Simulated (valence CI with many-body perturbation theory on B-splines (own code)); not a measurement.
**Energy levels of At LXIII**

Computed by valence CI with perturbative core correlation (CI+MBPT): five valence electrons over a frozen Dirac-Fock core [Ar], radial functions for each j: 7 s, 7 p, 8 d, 6 f, 4 g, 1 h, with the one-electron correlation potential Σ1, the two-electron term Σ2, the three-electron term Σ3, Breit, model QED; selected CI, second order for the rest (own B-spline code, finite nucleus).

The last digits are not significant, and no measured levels were compared; by estimate large intervals hold to a few tenths of a per cent, small ones and those within an open d or f shell to about a per cent. The list stops below the first excitations out of the core. Only levels of the ground parity were solved; by the run's estimate the other parity begins above the list, which can be wrong where configurations are misplaced.

Levels 1 to 24 of 24, with energies above the lowest level, (3d3/2^4 3d5/2) J=5/2. "Leading %" is the weight of the configuration and term that name the level; weights of strongly mixed levels are sums over their largest components and can fall short. In the jj column 3d3/2^4 stands for four electrons in 3d with j = 3/2. Lifetimes count E1, E2, E3, M1 and M2 decay at the calculated energies, and are blank where another channel may lead or the interval is too uncertain; long ones can be off by a factor of two.

```csv
No.,Configuration,Term,J,E (cm⁻¹),Leading %,Lifetime,Second component,Leading jj
1,3d⁵,²D,5/2,0,27,,23 % 3d⁵ ⁴P,3d3/2^4 3d5/2 (99 %)
2,3d⁵,⁶S,5/2,986480,31,34.8 ns,23 % 3d⁵ ⁴P,3d3/2^3 3d5/2^2 (98 %)
3,3d⁵,⁴G,7/2,1091700,30,80.3 ns,27 % 3d⁵ ²F,3d3/2^3 3d5/2^2 (100 %)
4,3d⁵,²H,11/2,1098200,47,,29 % 3d⁵ ⁴G,3d3/2^3 3d5/2^2 (100 %)
5,3d⁵,⁴D,3/2,1114900,37,36.9 ns,26 % 3d⁵ ⁴P,3d3/2^3 3d5/2^2 (100 %)
6,3d⁵,²G,9/2,1159000,36,140 μs,23 % 3d⁵ ⁴F,3d3/2^3 3d5/2^2 (99 %)
7,3d⁵,²D,5/2,1200900,39,3.40 μs,22 % 3d⁵ ⁴D,3d3/2^3 3d5/2^2 (98 %)
8,3d⁵,²F,7/2,1240300,39,1.21 μs,36 % 3d⁵ ²G,3d3/2^3 3d5/2^2 (99 %)
9,3d⁵,²S,1/2,1250100,36,18.5 μs,35 % 3d⁵ ⁴P,3d3/2^3 3d5/2^2 (97 %)
10,3d⁵,²D,3/2,1426000,66,631 ns,16 % 3d⁵ ⁴F,3d3/2^3 3d5/2^2 (97 %)
11,3d⁵,⁶S,5/2,2066800,39,18.4 ns,26 % 3d⁵ ⁴G,3d3/2^2 3d5/2^3 (98 %)
12,3d⁵,⁴G,11/2,2149800,51,47.6 ns,49 % 3d⁵ ²I,3d3/2^2 3d5/2^3 (100 %)
13,3d⁵,⁴D,7/2,2152400,52,31.9 ns,43 % 3d⁵ ⁴G,3d3/2^2 3d5/2^3 (100 %)
14,3d⁵,⁴G,9/2,2171200,65,47.7 ns,34 % 3d⁵ ²G,3d3/2^2 3d5/2^3 (99 %)
15,3d⁵,²I,13/2,2193500,100,252 ns,,3d3/2^2 3d5/2^3 (100 %)
16,3d⁵,⁴D,1/2,2229600,79,25.3 ns,18 % 3d⁵ ²S,3d3/2^2 3d5/2^3 (99 %)
17,3d⁵,⁴P,3/2,2239500,54,19.8 ns,36 % 3d⁵ ⁴F,3d3/2^2 3d5/2^3 (99 %)
18,3d⁵,²F,5/2,2245700,42,34.9 ns,34 % 3d⁵ ⁴D,3d3/2^2 3d5/2^3 (99 %)
19,3d⁵,²H,9/2,2294000,53,31.8 ns,46 % 3d⁵ ⁴F,3d3/2^2 3d5/2^3 (100 %)
20,3d⁵,²G,7/2,2316800,61,98.3 ns,36 % 3d⁵ ²F,3d3/2^2 3d5/2^3 (100 %)
21,3d⁵,²D,3/2,2340200,82,75.9 ns,17 % 3d⁵ ⁴D,3d3/2^2 3d5/2^3 (97 %)
22,3d⁵,⁴F,5/2,2344200,66,28.5 ns,26 % 3d⁵ ²D,3d3/2^2 3d5/2^3 (100 %)
23,3d⁵,²G,7/2,2404200,49,59.8 ns,31 % 3d⁵ ²F,3d3/2^2 3d5/2^3 (99 %)
24,3d⁵,⁴P,1/2,2407600,50,41.0 ns,44 % 3d⁵ ²P,3d3/2^2 3d5/2^3 (95 %)
```

The ionisation energy to 3d⁴ ³P0 of the next ion comes out as 6759.3 eV (NIST: 6759 ± 15 eV (theoretical)). All 24 levels together are meant to be complete up to 2429900 cm⁻¹.

Timing: the calculation behind this needed 91 s of wall time on one thread of Arm Neoverse V2. The host was shared with other jobs, which can slow a run.
